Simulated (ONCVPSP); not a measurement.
# Transferability test, ONCV potential for Re

```
Element                 : Re (Z = 75)
Generator               : ONCVPSP 4.0.1
Type                    : optimised norm-conserving Vanderbilt (ONCV)
Functional              : PBEsol
Relativity              : scalar-relativistic
Frozen core             : [Kr] 4d10 4f14
Valence charge          : 15
Reference configuration : 5s2 5p6 5d5 6s2
Partial waves           : 5s+6s: rc 1.90 bohr, ncon 5, nbas 9, qcut 5.6 1/bohr, 2 projectors; 5p: rc 1.50 bohr, ncon 3, nbas 7, qcut 10.6 1/bohr, 2 projectors, debl 0.2 Ha; 5d: rc 2.20 bohr, ncon 4, nbas 9, qcut 7.2 1/bohr, 3 projectors, debl 3.1 Ha
Local potential         : polynomial inside 1.30 bohr (lpopt 5, dvloc0 0 Ha)
Core correction         : Teter function, fcfact 4.25, rcfact 1.05
```

In the p channel the program set the typed energies aside and used -1.728, 0.250 Ha.

Energies are relative to the spin-unpolarised reference configuration 5s2 5p6 5d5 6s2; without spin polarisation the order of configurations can differ from experiment.

```tsv
valence configuration	charge	ΔE all-electron (eV)	error AE − PS (meV)
5s2 5p6 5d5 6s1	+1	9.293	-4.9
5s2 5p6 5d5 6s0	+2	25.637	-17
5s2 5p6 5d4 6s0	+3	52.795	-23
5s2 5p6 5d6 6s1	0	0.950	-8.7
```

Note: no bound ghost flagged; GHOST(+) flagged for s at 123.4 eV.

Cost: the ONCVPSP run behind this took 4.8 s on one thread (processor not recorded).
